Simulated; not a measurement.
Ra I, 88 electrons, occupied as [Rn] 7s1.5 7p0.5 (fractional occupations, a model configuration). All-electron calculation, Dirac Kohn-Sham, PBE, spin-unpolarised, spherical densities, point nucleus; open shells are shared between the two j in proportion to 2j + 1. Program: a radial shooting solver on a logarithmic mesh with Libxc functionals.

Unscreened Slater integrals over Kohn-Sham orbitals (cm^-1). Large and small components are both included.

| integral | value |
|---|---|
| F0(7p3/2,7p3/2) | 28291 |
| F2(7p3/2,7p3/2) | 15296 |
| F0(7p3/2,7p1/2) | 29949 |
| G2(7p3/2,7p1/2) | 15625 |
| F0(7p3/2,7s1/2) | 32803 |
| G1(7p3/2,7s1/2) | 16423 |
| F0(7p3/2,6p3/2) | 36144 |
| F2(7p3/2,6p3/2) | 7184.6 |
| G0(7p3/2,6p3/2) | 1217.5 |
| G2(7p3/2,6p3/2) | 1644.4 |
| F0(7p1/2,7p1/2) | 32055 |
| F0(7p1/2,7s1/2) | 35885 |
| G1(7p1/2,7s1/2) | 21989 |
| F0(7p1/2,6p3/2) | 40578 |
| G2(7p1/2,6p3/2) | 2058.4 |
| F0(7s1/2,7s1/2) | 42163 |
| F0(7s1/2,6p3/2) | 51892 |
| G1(7s1/2,6p3/2) | 5764.2 |
| F0(6p3/2,6p3/2) | 91151 |
| F2(6p3/2,6p3/2) | 49619 |

Run time: the calculation behind this took 0.2 s (wall time) on one thread of Arm Neoverse V2. The host was shared, so the time is rough.
